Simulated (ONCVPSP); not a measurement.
Pseudopotential generation for neptunium: ONCV, PBEsol, scalar-relativistic.

ONCVPSP 4.0.1 input, shortened (lines: element, Z, core and valence counts, functional; n l f; lmax; l rc ep ncon nbas qcut; lloc lpopt rc5 dvloc0; l nproj debl; icmod fcfact rcfact), PBEsol, scalar-relativistic:

```
  Np 93.00   13    5  -116133      upf
    1    0    2.00
    2    0    2.00
    2    1    6.00
    3    0    2.00
    3    1    6.00
    3    2   10.00
    4    0    2.00
    4    1    6.00
    4    2   10.00
    4    3   14.00
    5    0    2.00
    5    1    6.00
    5    2   10.00
    5    3    4.00
    6    0    2.00
    6    1    6.00
    6    2    1.00
    7    0    2.00
    3
    0    2.50    0.00    4    7    4.40
    1    3.05    0.00    5    8    4.70
    2    3.95    0.00    5    9    3.40
    3    1.95    0.00    4    9    9.60
    4    2    1.50    0.00
    0    2    3.90
    1    2    0.50
    2    3    3.40
    3    2    0.60
    1    0.30    0.00
```

In the p channel the program set the typed energies aside and used -0.882, 0.250 Ha.

* Cutoffs needed: 34 Ha and 38 Ha (the cutoffs (Ha) at which the residual kinetic energy of the hardest occupied pseudo-wave falls to 1 and 0.1 mHa per electron)
* Ghost test: no bound ghost flagged; GHOST(+) flagged for d at 194.8 eV, d at 230.3 eV
* Configuration tests: 1 of 4 tests not solved or not reliable
* rms error of d²Exc/dni dnj: 5.25 mHa without and 1.40 mHa with the model core

Cost: the ONCVPSP run behind this needed 7.3 s on one thread (processor not recorded).
